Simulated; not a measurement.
The numbers below are computed, except where a source is named.
The californium ion Cf+, configuration [Rn] 5f9 7s1 7p1 (not the ground configuration).

Level of theory: scalar-relativistic Kohn-Sham, BLYP, spin-unpolarised, spherical densities, finite nucleus; Fermi nuclear charge, rms radius 5.84 fm (estimated from 0.836 A^(1/3) + 0.57 fm) (a radial shooting solver on a logarithmic mesh with Libxc functionals).

Energy parts (eV):
part                       energy
total                  -895628.97
kinetic                1082654.71
electron-nucleus      -2292862.75
Hartree                 329016.54
exchange-correlation    -14437.47

Orbitals (lengths in bohr, moments of r in powers of bohr):
orbital  occ.  eigenvalue (eV)       <r^4>
1s          2        -135511.2   1.389e-07
2s          2        -25984.62  0.00001840
2p          6        -21085.07  0.00001794
3s          2        -6702.401   0.0006470
3p          6        -5361.890   0.0008121
3d         10        -4307.873   0.0006329
4s          2        -1779.157     0.01266
4p          6        -1342.306     0.01817
4d         10        -941.0795     0.02241
4f         14        -530.1394     0.02335
5s          2        -416.2817      0.2099
5p          6        -276.9734      0.3531
5d         10        -140.9835      0.6856
6s          2         -69.3219       4.951
6p          6         -36.3633       12.90
5f          9         -17.6208       5.283
7s          1         -11.7067       225.5
7p          1          -6.5657       782.6

The highest occupied level is 7p at -6.566 eV. The electron density at the nucleus is 1.15e+07 e/bohr^3 (large components only).

Time and hardware: the run behind this took 0.26 s (wall time) on one thread (processor not recorded).
